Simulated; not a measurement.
Reactions of C2H7NOSi (`CC(O)=N[SiH3]`).

Gas-phase electronic energies from the program, PBE0-D4/def2-TZVP geometries. CCSD(T)/CBS adds triple-zeta CCSD(T) − MP2 to the extrapolated MP2 energy (def2 sets, frozen cores). This one scheme is used for every species. Double bonds are as drawn, so ΔE can hold a change between cis and trans. Functionals use def2-TZVPP. def2 core potentials past Kr. For Ge, Te outer-core shells are correlated without core-valence functions, which leaves a few kJ/mol of doubt a bond. Scalar relativity is left out up to krypton. One conformer a species, not always the lowest.

| reaction | CCSD(T)/CBS(def2) (eV) |
| --- | --- |
| `C/C(O)=N\[SiH3]` + `FC[TeH]` → `FC([SiH3])[TeH]` + `CC(=N)O` | 0.58 |
| `C/C(O)=N\[SiH3]` + `C=C[SiH2]O` → `C=C[SiH2]O[SiH3]` + `CC(=N)O` | -0.64 |
| `C/C(O)=N\[SiH3]` + `OCS` → `OCS[SiH3]` + `CC(=N)O` | -0.18 |
| `C/C(O)=N\[SiH3]` + NH₃ → `N/C(O)=N\[SiH3]` + CH₄ | -0.22 |
| `C/C(O)=N\[SiH3]` + `O[SiH](O)S` → `CO[SiH](O)S` + `O/C=N/[SiH3]` | 0.80 |
| `C/C(O)=N\[SiH3]` + HCl → `C/C(Cl)=N\[SiH3]` + H₂O | 0.35 |
| `C/C(O)=N\[SiH3]` + `O[Si]O[SiH3]` → `[SiH3]O[Si]O[SiH3]` + `CC(=N)O` | ? |
| `C/C(O)=N\[SiH3]` + `C[SiH](N)O` → `CO[SiH](C)N` + `O/C=N/[SiH3]` | ? |
| `C/C(O)=N\[SiH3]` + `[SiH3][SiH2][GeH2][SiH2][SiH3]` → `[SiH3][SiH2][SiH2][GeH2][SiH2][SiH3]` + `CC(=N)O` | 0.34 |
| `C/C(O)=N\[SiH3]` + `CNB[SiH3]` → `CN([SiH3])B[SiH3]` + `CC(=N)O` | ? |

(1) Fill in the missing values. (Best estimate.)

Largest T1 diagnostic: 0.014, for `O[Si]O[SiH3]`.

Results:

(1) The calculation gave: `C/C(O)=N\[SiH3]` + `O[Si]O[SiH3]` → `[SiH3]O[Si]O[SiH3]` + `CC(=N)O`: -0.52 eV; `C/C(O)=N\[SiH3]` + `C[SiH](N)O` → `CO[SiH](C)N` + `O/C=N/[SiH3]`: +0.82 eV; `C/C(O)=N\[SiH3]` + `CNB[SiH3]` → `CN([SiH3])B[SiH3]` + `CC(=N)O`: +0.16 eV.

Wall times of runs on species here (2 to 20 atoms): PBE0-D4/def2-TZVPP single point (25 runs), 0.2 to 5.5 s each on 2 to 4 threads, plus one NVIDIA H100 GPU for 3 of the runs; PBE0-D4/def2-TZVP vibrational analysis (18 runs), 0.8 s to 4 min each on 2 to 4 threads. They ran on various AMD EPYC, Arm Neoverse and Intel Xeon processors (where recorded). Some hosts and some GPUs were shared, and the program was a development build.
